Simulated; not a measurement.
Here is a job for the program.
Input:
```yaml
crystal:
  periodic: [false, false, false]
  atoms:
    - {symbol: O, position_ang: [-0.00000000, -0.00000000, -0.54957278]}
    - {symbol: O, position_ang: [0.00000000, 0.00000000, 0.54957278]}
basis:
  gaussian:
    orbitals: STO-3G
total_charge: 1
magnetization: {spin_polarized: true, initial_magnetization: 1}
correlation: {method: ccsd_t, electrons: outside_noble_gas}
accuracy: high
```

What does this run give for the total energy, coupled-cluster correlation energy (without the perturbative part), MP2 correlation energy, number of basis functions?


| Item | Result |
|---|---|
| total energy | -147.368680 Ha |
| coupled-cluster correlation energy (without the perturbative part) | -0.1575 Eh |
| MP2 correlation energy | -0.1561 Eh |
| number of basis functions | 10 |

The correlation energies are counted from a nearly spin-pure UHF solution (⟨S²⟩ = 0.751, -147.2097 Ha). It is a saddle point: a spin-contaminated UHF minimum (⟨S²⟩ = 1.048) lies lower, at -147.2164 Ha.
